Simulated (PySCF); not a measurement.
Identify the unknown among the candidates.

All candidates are C7H12Si2.

| technique | computed result |
| --- | --- |
| 13C NMR | chemical shifts (computed TMS as zero) by class: 160.7 (1 C), 141.8 (1 C), 104.9 (1 C), 83.3 (1 C), 36.0 (1 C), 19.6 (1 C), 1.8 (1 C) ppm [GIAO PBE0/pcSseg-1] |
| Rotational structure | rotational constants A, B, C: 2.961, 0.422, 0.402 GHz [GFN2-xTB] |
| Dipole | 1.27 D [PBE0/pcSseg-1] |
| 1H NMR | chemical shifts (computed TMS as zero) by class: 6.15 (1 H), 4.84 (1 H), 4.50 (1 H), 4.03 (3 H), 2.33 (1 H), 2.11 (1 H), 2.11 (1 H), 1.35 (3 H) ppm [GIAO PBE0/pcSseg-1] |
| NMR, other nuclei | isotropic shieldings of nuclei other than C and H, by class: 391 (1 Si), 418 (1 Si) ppm [GIAO PBE0/pcSseg-1] |

Gas-phase values; electronic properties from PySCF, density fitting. Levels stand in brackets. Geometry: GFN2-xTB; no solvent, vibrations or thermal averaging. NMR values are class means; diastereotopic atoms form classes of their own.

Question: Which candidate is it?
A. `C[C@@H]1[SiH2]C=C1C#CC[SiH3]`
B. `C#C[C@@H]1[SiH2]C=C1CC[SiH3]`
C. `[SiH3]C[SiH2]c1ccccc1`

Answer: A. It is `C[C@@H]1[SiH2]C=C1C#CC[SiH3]`. Numbering: `[CH3:1][C@@H:2]1[SiH2:3][CH:4]=[C:5]1[C:6]#[C:7][CH2:8][SiH3:9]`. Its formula, C7H12Si2, gives 4 degrees of unsaturation: 1 ring and 3 π bonds in the structure found. 7 carbons fall into 7 classes; from least to most shielded: fully substituted alkene carbon [C5] (160.7 ppm), alkene CH carbon [C4] (141.8 ppm), alkyne carbon [C7] (104.9 ppm), alkyne carbon [C6] (83.3 ppm), ring sp3 carbon bound to silicon [C2] (36.0 ppm), methyl carbon [C1] (19.6 ppm), chain sp3 carbon bound to silicon [C8] (1.8 ppm). Hydrogen classes from least to most shielded: 1 H on an alkene CH carbon, C4 (6.15 ppm), 1 H on an SiH2 silicon, Si3 (4.84 ppm), 1 H on an SiH2 silicon, Si3 (4.50 ppm), 3 H on an SiH3 silicon, Si9 (4.03 ppm), 1 H on an sp3 carbon bound to silicon, C2 (2.33 ppm), 1 H on an sp3 carbon bound to silicon, C8 (2.11 ppm), 1 H on an sp3 carbon bound to silicon, C8 (2.11 ppm), 3 H on a methyl carbon, C1 (1.35 ppm, a mean of values up to 0.9 ppm apart in this geometry). The other shieldings belong to: 391 ppm, SiH2 silicon [Si3]; 418 ppm, SiH3 silicon [Si9]. The optimised geometry has point group C1 and is an asymmetric top.

The others, at the same levels:
- `C#C[C@@H]1[SiH2]C=C1CC[SiH3]` fails: its computed 13C shifts are 181.2 (1 C), 132.8 (1 C), 90.8 (1 C), 77.1 (1 C), 37.6 (1 C), 26.3 (1 C), 16.4 (1 C) ppm, 1H shifts are 5.79 (1 H), 5.04 (1 H), 4.80 (1 H), 3.85 (3 H), 3.03 (1 H), 2.49 (1 H), 2.25 (1 H), 2.19 (1 H), 1.70 (1 H), 0.90 (1 H) ppm and rotational constant A is 2.052 GHz (against 2.961 GHz).
- `[SiH3]C[SiH2]c1ccccc1` fails: it has 5 carbon classes against 7; its computed 13C shifts are 140.4 (2 C), 136.5 (1 C), 135.0 (1 C), 133.1 (2 C), -15.5 (1 C) ppm, 1H shifts are 7.76 (2 H), 7.67 (2 H), 7.66 (1 H), 4.94 (2 H), 4.16 (3 H), 0.12 (2 H) ppm and rotational constant A is 2.371 GHz (against 2.961 GHz).

Each candidate is one conformer, not necessarily the lowest. Dipoles, sizes and rotational constants follow the conformer. The torsions of the flexible species, by atom-mapped SMILES:
- `[CH:1]#[C:2][C@@H:3]1[SiH2:4][CH:5]=[C:6]1[CH2:7][CH2:8][SiH3:9]`: C5–C6–C7–C8 -87°, C6–C7–C8–Si9 -179°
- `[SiH3:1][CH2:2][SiH2:3][c:4]1[cH:5][cH:6][cH:7][cH:8][cH:9]1`: Si1–C2–Si3–C4 -77°, C2–Si3–C4–C5 6°

Timing: 3 timed runs behind this (PBE0/pcSseg-1 NMR shielding; inputs of 21 atoms) took 51 s to 1.7 min of wall time each, on one thread of Arm Neoverse N1 or Intel Xeon Platinum 8488C. The hosts were shared with other jobs.
